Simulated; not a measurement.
All-electron atom: the plutonium ion Pu+ in [Rn] 5f6 7s1.

Calculated with a radial shooting solver on a logarithmic mesh with Libxc functionals: Dirac Kohn-Sham, PBE, spin-unpolarised, spherical densities, point nucleus; open shells fill j = l - 1/2 first.

Energy parts (Ry):
part                        energy
total                  -59383.8218
kinetic                 73801.0827
electron-nucleus      -154237.8529
Hartree                 22049.7556
exchange-correlation     -996.8072

Orbitals (lengths in bohr, moments of r in powers of bohr; r(90%) holds 90 % of the orbital's charge):
| orbital | occ. | eigenvalue (Ry) | r(90%) |
|---|---|---|---|
| 1s1/2 | 2 | -8974.789 | 0.0245 |
| 2s1/2 | 2 | -1689.980 | 0.0866 |
| 2p1/2 | 2 | -1630.136 | 0.0749 |
| 2p3/2 | 4 | -1316.657 | 0.0889 |
| 3s1/2 | 2 | -429.7065 | 0.210 |
| 3p1/2 | 2 | -402.6190 | 0.202 |
| 3p3/2 | 4 | -329.9714 | 0.229 |
| 3d3/2 | 4 | -287.6769 | 0.204 |
| 3d5/2 | 6 | -273.1291 | 0.211 |
| 4s1/2 | 2 | -111.0494 | 0.442 |
| 4p1/2 | 2 | -98.78821 | 0.445 |
| 4p3/2 | 4 | -79.64252 | 0.497 |
| 4d3/2 | 4 | -60.30113 | 0.503 |
| 4d5/2 | 6 | -56.80745 | 0.518 |
| 4f5/2 | 6 | -31.36277 | 0.523 |
| 4f7/2 | 8 | -30.43541 | 0.530 |
| 5s1/2 | 2 | -25.06604 | 0.903 |
| 5p1/2 | 2 | -20.23815 | 0.945 |
| 5p3/2 | 4 | -15.59574 | 1.06 |
| 5d3/2 | 4 | -8.56523 | 1.21 |
| 5d5/2 | 6 | -7.87663 | 1.25 |
| 6s1/2 | 2 | -4.01559 | 2.02 |
| 6p1/2 | 2 | -2.63393 | 2.31 |
| 6p3/2 | 4 | -1.91264 | 2.69 |
| 7s1/2 | 1 | -0.65373 | 5.48 |
| 5f5/2 | 6 | -0.60255 | 2.32 |
| 5f7/2 | 0 | -0.52888 | 2.45 |

The highest occupied level is 5f5/2 at -8.198 eV. The density falls to 0.001 e/bohr^3 at r = 4.58 bohr. Summed over all electrons, <r^2> = 74.12 bohr^2, which gives a Langevin (diamagnetic) susceptibility term of -58.7 x 10^-6 cm^3/mol.

The calculation behind this needed 0.29 s on one thread (processor not recorded).
